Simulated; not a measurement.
**A barrier at the coupled-cluster level**

Start structure (C2H11NSSi, closed shell), relaxed at PBE0-D4/def2-TZVP:

```
16
angstrom
Si -1.7316 0.5682 -0.1574
N -0.2238 -0.2390 0.1021
C 0.1365 -0.6581 1.4403
C 0.2965 -1.1180 -0.9240
H -1.6910 1.1612 -1.5185
H -1.8650 1.6151 0.8865
H -2.9284 -0.3241 -0.0777
H 1.2252 1.2570 -0.0572
S 2.3658 1.9953 -0.0771
H -0.2433 0.0533 2.1769
H -0.2573 -1.6535 1.6910
H 1.2275 -0.6959 1.5418
H -0.0824 -2.1459 -0.8303
H 0.0271 -0.7465 -1.9152
H 1.3904 -1.1565 -0.8663
H 2.3538 2.0875 -1.4150
```

The step: C₂H₉NSi (CN(C)[SiH3]) + H₂S → SiH₄S ([SiH3][SH]) + C₂H₇N (CNC); bonds formed: Si1–S9, N2–H8; bonds broken: Si1–N2, H8–S9. Basis: def2-TZVPP and def2-QZVPP; cores frozen in the correlated methods. Extrapolation: Hartree–Fock as exp(−7.88 √X), correlation as X^−2.97. Energies below are by CCSD(T) at an estimated basis limit (MP2 extrapolated from triple and quadruple zeta, plus CCSD(T) − MP2 in triple zeta).

Task: What are the electronic barrier and the energy of the step, from the start structure to the end structure? (An estimate is asked for; the value comes from the calculation.)

Result: Computed: Barrier 14.48 kcal/mol; step energy -5.43 kcal/mol (downhill); reverse barrier, their difference, 19.91 kcal/mol. Barrier and step energy count from the start structure, the reverse barrier from the end structure.

The saddle point: One imaginary mode of 151i cm⁻¹.
```json
{"pair": "Si1–S9", "start (Å)": "4.34", "saddle (Å)": "3.00", "end (Å)": "2.15"}
{"pair": "N2–H8", "start (Å)": "2.09", "saddle (Å)": "1.14", "end (Å)": "1.01"}
{"pair": "Si1–N2", "start (Å)": "1.73", "saddle (Å)": "1.84", "end (Å)": "2.63"}
{"pair": "H8–S9", "start (Å)": "1.36", "saddle (Å)": "1.83", "end (Å)": "2.89"}
```

Zero-point energy (harmonic, PBE0-D4): ZPE is 78.06 kcal/mol at the start and 79.13 kcal/mol at the saddle, so the barrier goes from 14.48 to 15.55 kcal/mol.

No T1 diagnostic of these runs exceeds 0.011.

Labels in which every atom is bracketed show which atoms are joined, not bond orders.

For scale, one of the runs: CCSD(T)/def2-TZVPP, 331 basis functions, launched by `dft run in.yaml --threads 8 --pin off --events-out ev --progress --plain --max-ram 19148MiB`. The run took 6.9 min on 8 CPU threads of an Intel Xeon (shared host), with 14 GiB of host memory at its peak.
